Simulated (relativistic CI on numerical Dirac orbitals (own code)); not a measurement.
Electric-dipole transitions in Md⁶⁷⁺

Method of calculation: Dirac-Coulomb-Breit CI, orbitals from a KLI potential per configuration, model QED, unscaled Slater integrals (own radial code, finite nucleus).

Configuration list (outside the closed core [Ar] 3d10): 4s²4p⁴, 4s²4p³4d, 4s4p⁵, 4p⁶, 4s²4p³4f, 4s4p⁴4d, 4s4p⁴4f, 4s²4p²4d4f, 4s4p³4d², 4p⁵4d, 4p⁵4f, 4p⁴4d², 4p³4d³, 4p³4d²4f. Double excitations out of closed p, d and f shells are left out; levels of such configurations are missing from the list, as are those of other unlisted configurations, and high levels can miss mixing partners.

```tsv
λ vac (Å)	Lower	Upper	A (s⁻¹)	gf	Branching (%)
15.527	4s²4p⁴ ³P2 [1]	4s²4p³4d ³P°1 [31]	2.38e+13	2.58e+00	99.5
15.590	4s²4p⁴ ³P2 [1]	4s²4p³4d ³D°2 [30]	1.99e+13	3.63e+00	100.0
15.607	4s²4p⁴ ¹S0 [2]	4s²4p³4d ³D°1 [32]	1.94e+13	2.13e+00	96.1
15.653	4s²4p⁴ ³P2 [1]	4s²4p³4d ³D°3 [29]	1.60e+13	4.13e+00	100.0
15.792	4s²4p⁴ ¹D2 [12]	4s²4p³4d ¹F°3 [130]	1.18e+13	3.10e+00	99.8
16.988	4s²4p³4d ³D°3 [9]	4s4p⁴4d ¹D2 [87]	1.03e+13	2.23e+00	59.7
17.014	4s²4p³4d ³D°2 [3]	4s4p⁴4d ³F3 [60]	3.51e+12	1.07e+00	20.6
17.077	4s²4p³4d ³F°4 [7]	4s4p⁴4d ³F4 [83]	1.08e+13	4.24e+00	68.6
17.142	4s²4p³4d ³F°3 [6]	4s4p⁴4d ³F2 [61]	7.98e+12	1.76e+00	51.3
17.173	4s²4p³4d ³F°3 [6]	4s4p⁴4d ³F3 [60]	1.34e+13	4.14e+00	78.4
17.179	4s²4p³4d ³F°4 [7]	4s4p⁴4d ³D3 [80]	9.78e+12	3.03e+00	86.0
17.277	4s²4p³4d ³D°2 [3]	4s4p⁴4d ³D1 [57]	9.31e+12	1.25e+00	93.5
17.428	4s²4p³4d ³D°3 [9]	4s4p⁴4d ³D3 [85]	7.56e+12	2.41e+00	58.8
17.663	4s²4p³4d ³D°3 [9]	4s4p⁴4d ³F4 [83]	4.71e+12	1.98e+00	30.0
17.854	4s²4p⁴ ³P2 [1]	4s4p⁵ ³P°2 [20]	4.44e+12	1.06e+00	98.6
31.155	4s²4p³4d ³F°3 [6]	4s²4p³4f ³G4 [15]	1.11e+12	1.46e+00	96.4
32.322	4s²4p⁴ ¹D2 [12]	4s²4p³4d ¹F°3 [44]	2.88e+12	3.15e+00	98.6
32.676	4s²4p⁴ ³P2 [1]	4s²4p³4d ³D°3 [9]	2.29e+12	2.57e+00	100.0
34.395	4s²4p³4f ³G5 [17]	4s²4p²4d4f ³H°6 [72]	1.20e+12	2.76e+00	n/a
37.481	4s²4p³4d ³F°4 [7]	4s²4p³4f ³G5 [17]	7.19e+11	1.67e+00	100.0
```

Terms are leading LS components. Brackets give the number of a level in order of energy, since labels repeat. The list gives strong lines, with weight on those to low levels, without lines whose two gauges differ by over a factor of 2.5, among the lowest 200 of 2773 levels, so that lines to higher ones, which can be the strongest, are missing. Levels whose partners in the same complex of configurations lie outside the list can be far off, and so can their lines. Rates are taken at the computed energies, electric ones in the length gauge.

At this charge energies of transitions that change n are usually good to better than 1 %, and those within a shell (Δn = 0) to a few per cent.

(1) From the table, what is the radiative lifetime of 4s4p⁴4d ³F3?

Results:

(1) The listed rates from this level add up to about 1.69e+13 s⁻¹, 99 % of its decay; with all channels τ = 5.86e-14 s.

LS names give the leading component of a level, which can be under half, so a name can repeat, a term be missing and a line seem to break the LS rules.

Run time: the calculation behind this took 4.4 s of wall time on one thread of Arm Neoverse N1. The host was shared, so the time is rough.
